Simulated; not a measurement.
Basis sets compared for Cu(THT)F (C₄H₈CuFS). The state is a singlet with charge 0. Geometry PBE-D4/def2-SVP. The program on 4 threads of Arm Neoverse V1 on a shared host; times are rough, and most runs start from earlier orbitals.

```xyz
15

Cu   -1.944   -1.009   -1.538
S    -0.073   -1.481   -0.591
C    -0.333   -0.837    1.159
C     0.483    0.457    1.278
C     0.561    1.098   -0.114
C     0.980   -0.018   -1.065
H    -0.009   -1.628    1.862
H    -1.420   -0.673    1.279
H     0.027    1.136    2.027
H     1.509    0.221    1.632
H    -0.435    1.485   -0.419
H     1.279    1.944   -0.144
H     0.797    0.193   -2.134
H     2.041   -0.311   -0.926
F    -3.461   -0.579   -2.306
```

The 6-31G sets use Cartesian d functions.

Binding counts from free atoms (Cu doublet, S triplet, C triplet, H doublet, F doublet) in the same basis, without a counterpoise term.

```tsv
level	functions	energy (Eh)	HOMO (eV)	LUMO (eV)	binding per atom (eV)	wall time
HF/STO-3G	60	-2265.6985	-2.70	5.27	–	0.6 s
HF/6-31G	103	-2291.6223	-8.99	2.72	2.77	0.95 s
PBE-D4/def2-SVP	159	-2294.5730	-4.53	-1.21	4.11	2.5 s
PBE-D4/def2-TZVP	285	-2295.2716	-5.18	-1.63	4.06	4.9 s
PBE0-D4/def2-SVP	159	-2294.6327	-6.09	-0.29	4.01	3.3 s
PBE0-D4/def2-TZVP	285	-2295.3147	-6.57	-0.69	3.97	9 s
ωB97M-V/def2-TZVP (with forces)	285	-2295.7511	-9.09	1.24	3.96	27 s
```

**Question.** Estimate the rows for PBE-D4/def2-TZVPD, PBE0-D4/def2-TZVPD, ωB97M-V/def2-TZVPD.

**Answer.** 
```json
{"level": "PBE-D4/def2-TZVPD", "functions": "354", "energy (Eh)": "-2295.2764", "HOMO (eV)": "-5.24", "LUMO (eV)": "-1.76", "binding per atom (eV)": "4.07", "wall time": "8 s"}
{"level": "PBE0-D4/def2-TZVPD", "functions": "354", "energy (Eh)": "-2295.3186", "HOMO (eV)": "-6.60", "LUMO (eV)": "-0.89", "binding per atom (eV)": "3.98", "wall time": "13 s"}
{"level": "ωB97M-V/def2-TZVPD", "functions": "354", "energy (Eh)": "-2295.7554", "HOMO (eV)": "-9.14", "LUMO (eV)": "0.35", "binding per atom (eV)": "3.96", "wall time": "33 s"}
```
